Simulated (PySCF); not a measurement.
# Ionisation energy of Th⁸⁵⁺ by level of theory

Th⁸⁵⁺ [He] 2s2 2p1 [2p1/2^1, M_J = 1/2] → Th⁸⁶⁺ [He] 2s2, as a difference of total energies. Computed with PySCF 2.14 in an even-tempered Gaussian basis (16 s from 84 bohr⁻², ratio 2.4; 13 p from 110 bohr⁻², ratio 2.4; 5 d from 350 bohr⁻², ratio 2.6; 4 f from 520 bohr⁻², ratio 2.6), with the two-component X2C-1e Hamiltonian. Correlated levels: nothing frozen; the 22 highest virtual spinors dropped. "Screened" scales the spin-orbit matrix elements by Boettger's factors to mimic the two-electron term; Breit and QED terms are absent.

| method | ionisation energy (eV) |
| --- | --- |
| GHF (spin-free) | 27282.1 |
| GMP2 (spin-free) | 27282.4 |
| GHF (screened spin-orbit) | 30008.3 |
| GMP2 (screened spin-orbit) | 30005.3 |

**Question.** How much does correlation contribute at GMP2 (screened spin-orbit)?

**Answer.** 30005.3 − (30008.3) = -3.0 eV, measured against GHF (screened spin-orbit).

For this ion Breit and QED terms and the two-electron picture change, all absent here, outweigh the correlation shift from GHF to GMP2.

The spin-free rows lack the spin-orbit shift.

For comparison: 29970 ± 220 eV (theoretical estimate listed by NIST; NIST Atomic Spectra Database, ionization energies).
